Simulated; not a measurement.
Pa39+, configuration [Kr] 4d10 4f6 (the NIST ground configuration).

All-electron calculation, non-relativistic Kohn-Sham, TPSS, spin-polarised, spherical densities, point nucleus; open shells are filled with parallel spins first (spin-orbit coupling, left out, can overturn this in heavy ions); meta-GGA in the generalised Kohn-Sham scheme; relativity is left out, which matters for an element this heavy. Program: a radial shooting solver on a logarithmic mesh with Libxc functionals.

Energy parts (hartree):
| part | energy |
|---|---|
| total | -24151.1063 |
| kinetic | 24147.9349 |
| electron-nucleus | -54296.7381 |
| Hartree | 6364.4252 |
| exchange-correlation | -366.7284 |

Orbitals (lengths in bohr, moments of r in powers of bohr; <r^-3> diverges for s and p1/2; r(max) is where P^2 peaks):
| orbital | occ. | eigenvalue (hartree) | r(max) | <r^-3> | <r> | <r^2> |
|---|---|---|---|---|---|---|
| 1s down | 1 | -3665.691 | 0.01103 | - | 0.01661 | 0.0003687 |
| 1s up | 1 | -3665.690 | 0.01103 | - | 0.01661 | 0.0003687 |
| 2s up | 1 | -679.5266 | 0.05970 | - | 0.06957 | 0.005668 |
| 2s down | 1 | -679.5129 | 0.05970 | - | 0.06956 | 0.005667 |
| 2p up | 3 | -658.8129 | 0.04622 | 27180 | 0.05868 | 0.004164 |
| 2p down | 3 | -658.8044 | 0.04622 | 27180 | 0.05868 | 0.004164 |
| 3s up | 1 | -210.8735 | 0.1611 | - | 0.1725 | 0.03385 |
| 3s down | 1 | -210.4601 | 0.1610 | - | 0.1723 | 0.03378 |
| 3p up | 3 | -200.9077 | 0.1510 | 6198 | 0.1636 | 0.03089 |
| 3p down | 3 | -200.5328 | 0.1509 | 6221 | 0.1634 | 0.03082 |
| 3d up | 5 | -182.4176 | 0.1179 | 1124 | 0.1419 | 0.02339 |
| 3d down | 5 | -182.1447 | 0.1178 | 1127 | 0.1417 | 0.02332 |
| 4s up | 1 | -88.36539 | 0.3428 | - | 0.3525 | 0.1394 |
| 4s down | 1 | -87.95992 | 0.3430 | - | 0.3532 | 0.1399 |
| 4p up | 3 | -83.76173 | 0.3384 | 1809 | 0.3497 | 0.1381 |
| 4p down | 3 | -83.34315 | 0.3387 | 1794 | 0.3505 | 0.1387 |
| 4d up | 5 | -75.34650 | 0.3232 | 310.6 | 0.3402 | 0.1322 |
| 4d down | 5 | -74.88884 | 0.3237 | 307.4 | 0.3413 | 0.1330 |
| 4f up | 6 | -64.25187 | 0.2672 | 84.14 | 0.3144 | 0.1126 |
| 4f down | 0 | -63.68849 | 0.2679 | 83.65 | 0.3156 | 0.1136 |
| 5s up | 0 | -48.00105 | 0.6344 | - | 0.6251 | 0.4349 |
| 5s down | 0 | -47.83236 | 0.6361 | - | 0.6268 | 0.4372 |
| 5p up | 0 | -45.85325 | 0.6404 | 689.3 | 0.6312 | 0.4451 |
| 5p down | 0 | -45.68441 | 0.6423 | 681.9 | 0.6331 | 0.4475 |

The highest occupied level is 4f up at -1748.4 eV. The electron density at the nucleus is 5.435e+05 e/bohr^3. The density falls to 0.001 e/bohr^3 at r = 1.00 bohr.

Timing: the calculation behind this took 0.22 s of wall time on one thread (processor not recorded).
